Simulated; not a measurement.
A nucleus of charge 86.8 with 87 electrons, configuration [Rn] 7s1. All-electron calculation, Dirac Kohn-Sham, PBE, spin-unpolarised, spherical densities, finite nucleus; Fermi nuclear charge, rms radius 5.6951 fm. Program: a radial shooting solver on a logarithmic mesh with Libxc functionals.

Spin-orbit splittings of the eigenvalues, e(l+1/2) - e(l-1/2), with zeta = 2 splitting/(2l+1) and mean radii in bohr:

shell  occ.  splitting (eV)  zeta (eV)  <r> j=l-1/2  <r> j=l+1/2
2p        6            2876       1918      0.05029      0.05982
3p        6           652.3      434.8       0.1511       0.1684
3d       10           136.1      54.43       0.1457       0.1509
4p        6           164.8      109.9       0.3509       0.3862
4d       10           30.67      12.27       0.3865       0.3974
4f       14           7.501      2.143       0.3964       0.4021
5p        6           35.12      23.41       0.7937       0.8766
5d       10           4.850      1.940        1.025        1.058
6p        6           4.337      2.891        2.089        2.398

Cost: the calculation behind this needed 0.19 s of wall time on one thread (processor not recorded).
